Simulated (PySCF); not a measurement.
What settings do to a single point of Nd2S3

The sound run of Nd2S3 (singlet in the valence; each metal's 4f electrons, 3 of them, lie in its core potential, out of spins and levels) uses PySCF 2.14.0, RKS PBE0, Nd lcecp-1-SVP with ECP49, S def2-SVP; non-relativistic Hamiltonian with scalar-relativistic core potentials where named; density fitting; no spin-orbit coupling, grid (50, 194), threshold 1e-8 Eh and 55 cycles, at the relaxed geometry:

```xyz
5

Nd    0.0000    0.0000    1.6059
Nd    0.0000    0.0000   -1.6059
S     2.0495    0.0000    0.0000
S    -1.0248    1.7750    0.0000
S    -1.0248   -1.7750    0.0000
```

There Nd1 has a Mulliken charge of 0.74 e and the dipole about the centre of mass is 0.00 D. Each run below changes one thing and starts from free metal ions and neutral atoms unless it says otherwise; with 55 cycles, smearing, a level shift and second-order steps follow where DIIS fails, and their cycles count. Energy shifts count from the sound run. On f atoms grids over 110 angular points are at least (60, 302).

```json
{"change": "start from the bare core Hamiltonian, limit 60 cycles", "outcome": "converged", "cycles": "12", "energy shift (eV)": "0.0000", "largest force component (eV/Å)": "0.01", "charge on Nd1 (e)": "0.74", "dipole about the centre of mass (D)": "0.00"}
{"change": "threshold 1e-06", "outcome": "converged", "cycles": "8", "energy shift (eV)": "0.0000", "largest force component (eV/Å)": "0.01", "charge on Nd1 (e)": "0.74", "dipole about the centre of mass (D)": "0.00"}
{"change": "all coordinates × 1.12", "outcome": "converged", "cycles": "10", "energy shift (eV)": "2.20", "largest force component (eV/Å)": "4.34", "charge on Nd1 (e)": "0.82", "dipole about the centre of mass (D)": "0.00"}
{"change": "grid (99, 590)", "outcome": "converged", "cycles": "10", "energy shift (eV)": "0.0006", "largest force component (eV/Å)": "0.00", "charge on Nd1 (e)": "0.74", "dipole about the centre of mass (D)": "0.00"}
```

(1) How does the run with this change end: S3 put 0.5 Å from Nd1, limit 82 cycles?

Unsound on purpose, so not properties of the compound: S3 put 0.5 Å from Nd1, limit 82 cycles.

Forces carry noise of the integration grid, about 0.01 to 0.03 eV/Å.

An lcecp potential fixes the number of 4f electrons, so in runs with it no electron can move into or out of that shell.

Answers

(1) outcome converged, cycles 14, energy shift (eV) 1493.76, largest force component (eV/Å) 6400.87, charge on Nd1 (e) 2.06, dipole about the centre of mass (D) 8.16.

Timing: 7 timed runs behind this (inputs of 5 atoms) needed 7.8 to 56 s of wall time each (median 9.5 s), on 2 threads of Arm Neoverse V2. The hosts were shared, so the times are rough.
